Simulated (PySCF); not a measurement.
Po²⁺: ionisation energy

Po²⁺ [Xe] 4f14 5d10 6s2 6p2 (3P) → Po³⁺ [Xe] 4f14 5d10 6s2 6p1 (2P), as a difference of total energies. Computed with PySCF 2.14 in aug-cc-pwCVTZ-DK3, with the spin-free X2C one-electron Hamiltonian (Gaussian nucleus). Correlated levels: valence: [Xe] 4f14 5d10 frozen. The calculations carry no spin-orbit coupling.

| method | ionisation energy (eV) |
| --- | --- |
| UHF | 25.628 |
| MP2 (valence) | 25.921 |
| SCS-MP2 (valence) | 25.864 |
| CCSD (valence) | 25.958 |
| CCSD(T) (valence) | 25.972 |

Q: How much does correlation contribute at CCSD(T) (valence)?

A: 25.972 − (25.628) = 0.344 eV, measured against UHF.

Spin-orbit coupling is strong in these open shells (close to jj coupling). The scalar numbers leave it out and a first-order estimate fails, so it can dominate the gap to the real levels.

Errors of the correlated levels include the incompleteness of this basis and the frozen core.

For comparison: 27.3 ± 0.7 eV (semi-empirical (NIST evaluation); NIST Atomic Spectra Database, ionization energies).
